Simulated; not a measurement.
All-electron atom: Xe in [Kr] 4d9.75 5s2 5p6 6s0.25 (fractional occupations, a model configuration).

Method: scalar-relativistic Kohn-Sham, MS2 meta-GGA, spin-polarised, spherical densities, finite nucleus; open shells are filled with parallel spins first (spin-orbit coupling, left out, can overturn this in heavy ions); meta-GGA in the generalised Kohn-Sham scheme; Fermi nuclear charge, rms radius 4.7859 fm; computed with a radial shooting solver on a logarithmic mesh with Libxc functionals.

Energy parts (Ry):
part                        energy
total                 -14892.72806
kinetic                15661.15449
electron-nucleus      -36033.08701
Hartree                 5851.41898
exchange-correlation    -372.21452

Orbitals (lengths in bohr, moments of r in powers of bohr; <r^-3> diverges for s and p1/2; r(90%) holds 90 % of the orbital's charge):
1s up: occ. 1; eigenvalue (Ry) -2529.028; <r^2> 0.0009631; r(90%) 0.0479; <1/r> 58.13
1s down: occ. 1; eigenvalue (Ry) -2529.028; <r^2> 0.0009631; r(90%) 0.0479; <1/r> 58.13
2s up: occ. 1; eigenvalue (Ry) -394.3625; <r^2> 0.01547; r(90%) 0.177; <1/r> 13.35
2s down: occ. 1; eigenvalue (Ry) -394.3575; <r^2> 0.01547; r(90%) 0.177; <1/r> 13.35
2p up: occ. 3; eigenvalue (Ry) -353.5023; <r^2> 0.01228; r(90%) 0.163; <r^-3> 6165; <1/r> 12.73
2p down: occ. 3; eigenvalue (Ry) -353.4979; <r^2> 0.01228; r(90%) 0.163; <r^-3> 6165; <1/r> 12.73
3s up: occ. 1; eigenvalue (Ry) -81.26338; <r^2> 0.1067; r(90%) 0.449; <1/r> 4.804
3s down: occ. 1; eigenvalue (Ry) -81.26262; <r^2> 0.1067; r(90%) 0.449; <1/r> 4.804
3p up: occ. 3; eigenvalue (Ry) -67.98185; <r^2> 0.1072; r(90%) 0.456; <r^-3> 1190; <1/r> 4.556
3p down: occ. 3; eigenvalue (Ry) -67.97951; <r^2> 0.1072; r(90%) 0.456; <r^-3> 1190; <1/r> 4.556
3d up: occ. 5; eigenvalue (Ry) -48.42261; <r^2> 0.09331; r(90%) 0.440; <r^-3> 163.7; <1/r> 4.309
3d down: occ. 5; eigenvalue (Ry) -48.41656; <r^2> 0.09331; r(90%) 0.440; <r^-3> 163.7; <1/r> 4.309
4s up: occ. 1; eigenvalue (Ry) -15.01218; <r^2> 0.5773; r(90%) 1.03; <1/r> 1.946
4s down: occ. 1; eigenvalue (Ry) -14.98539; <r^2> 0.5773; r(90%) 1.03; <1/r> 1.946
4p up: occ. 3; eigenvalue (Ry) -10.78660; <r^2> 0.6613; r(90%) 1.11; <r^-3> 235.7; <1/r> 1.790
4p down: occ. 3; eigenvalue (Ry) -10.76069; <r^2> 0.6615; r(90%) 1.11; <r^-3> 235.6; <1/r> 1.790
4d up: occ. 5; eigenvalue (Ry) -4.62854; <r^2> 0.8863; r(90%) 1.32; <r^-3> 25.44; <1/r> 1.520
4d down: occ. 4.75; eigenvalue (Ry) -4.60576; <r^2> 0.8876; r(90%) 1.32; <r^-3> 25.42; <1/r> 1.519
5s up: occ. 1; eigenvalue (Ry) -1.60836; <r^2> 3.921; r(90%) 2.71; <1/r> 0.6962
5s down: occ. 1; eigenvalue (Ry) -1.60596; <r^2> 3.930; r(90%) 2.72; <1/r> 0.6951
5p up: occ. 3; eigenvalue (Ry) -0.73236; <r^2> 5.788; r(90%) 3.35; <r^-3> 24.02; <1/r> 0.5728
5p down: occ. 3; eigenvalue (Ry) -0.73031; <r^2> 5.770; r(90%) 3.34; <r^-3> 24.01; <1/r> 0.5729
6s up: occ. 0.25; eigenvalue (Ry) -0.07271; <r^2> 68.91; r(90%) 11.8; <1/r> 0.1610

The highest occupied level is 6s up at -0.989 eV. Summed over all electrons, <r^2> = 75.42 bohr^2, which gives a Langevin (diamagnetic) susceptibility term of -59.7 x 10^-6 cm^3/mol.

Run on one thread of a shared host, so times are rough (Intel(R) Xeon(R) Platinum 8488C): 0.32 s of CPU time, 0.34 s wall, 19 iterations on 2440 mesh points.
